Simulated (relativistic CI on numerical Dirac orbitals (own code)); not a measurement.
Radial parameters of Es XXX

Method of calculation: Dirac-Coulomb-Breit CI, orbitals from a KLI potential per configuration, QED by a radiative potential, unscaled Slater integrals (own radial code, finite nucleus).

Slater integrals F^k, G^k are unscaled and averaged over j, outside the closed core [Kr] 4d10 4f14; ζ comes from projecting the Hamiltonian with its Breit term on Σ l·s of the shell.

- 5s²5p⁶5d²: F^2(5d,5d) = 158800, F^4(5d,5d) = 110050, ζ(5d) = 59108 cm⁻¹; <r>(5d) = 0.6559, <r^2>(5d) = 0.4834 (bohr units).
- 5s²5p⁶5d5f: ζ(5d) = 59290, F^2(5d,5f) = 149740, F^4(5d,5f) = 102570, G^1(5d,5f) = 185350, G^3(5d,5f) = 119350, G^5(5d,5f) = 87468, ζ(5f) = 9798.2 cm⁻¹; <r>(5d) = 0.6559, <r^2>(5d) = 0.4834, <r>(5f) = 0.7074, <r^2>(5f) = 0.5671 (bohr units).
- 5s²5p⁵5d³: ζ(5p) = 574280, F^2(5d,5d) = 158880, F^4(5d,5d) = 110110, F^2(5p,5d) = 164030, G^1(5p,5d) = 203170, G^3(5p,5d) = 130020, ζ(5d) = 59331 cm⁻¹; <r>(5p) = 0.601, <r^2>(5p) = 0.4045, <r>(5d) = 0.6555, <r^2>(5d) = 0.4828 (bohr units).

(1) Give the Racah parameters of the d shell in 5s²5p⁶5d².

Averages of the first 10 configurations, taken without configuration mixing, which lowers the lowest level and can move excited configurations by several eV; other configurations of the list can lie among them:

```
Configuration  Parity  States  Average energy above the lowest level (eV)
    5s²5p⁶5d²    even      45                                        25.8
   5s²5p⁶5d5f     odd     140                                       192.7
    5s²5p⁵5d³     odd     720                                       199.0
   5s²5p⁶5d6s    even      20                                       212.1
   5s²5p⁶5d5g    even     180                                       339.8
     5s5p⁶5d³    even     240                                       359.2
  5s²5p⁵5d²5f    even    3780                                       364.4
   5s²5p⁶5d6p     odd      60                                       280.0
   5s²5p⁶5f6s     odd      28                                       380.3
  5s²5p⁵5d²5g     odd    4860                                       511.9
```

## Answers

(1) B = F²/49 − 5F⁴/441 = 1993 cm⁻¹ and C = 35F⁴/441 = 8734 cm⁻¹.

Cost: the run behind this took 1.6 s on one thread of Arm Neoverse V2. The host was shared with other jobs, which can slow a run.
